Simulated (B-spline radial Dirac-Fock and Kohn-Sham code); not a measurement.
# The free mendelevium atom: differential elastic cross section for electrons at 21.9 keV

Calculated with a radial B-spline solver, using relativistic (Dirac) partial waves in the static field of the Dirac-Fock atom with Furness-McCarthy exchange, without polarisation or absorption potentials.

```
θ (°)  dσ/dΩ (a₀²/sr)  Sherman function
    0             622             0.000
   10            1.94             0.002
   20           0.238             0.006
   30          0.0740            -0.021
   40          0.0327            -0.046
   50          0.0170            -0.008
   60         0.00969             0.106
   70         0.00589             0.237
   80         0.00383             0.283
   90         0.00278             0.147
  100         0.00237            -0.143
  110         0.00241            -0.398
  120         0.00274            -0.496
  130         0.00323            -0.469
  140         0.00377            -0.387
  150         0.00427            -0.288
  160         0.00467            -0.189
  170         0.00493            -0.093
  180         0.00502             0.000
```

The total elastic cross section is 2.52 a₀², the first transport cross section 0.0728 a₀² and the second, weighted with (3/2) sin²θ, 0.124 a₀². The mean deflection is ⟨1 − cos θ⟩ = 0.0289, and 0.78 % of the collisions scatter beyond 90°.

On this grid of angles the cross section has a minimum near 100°.
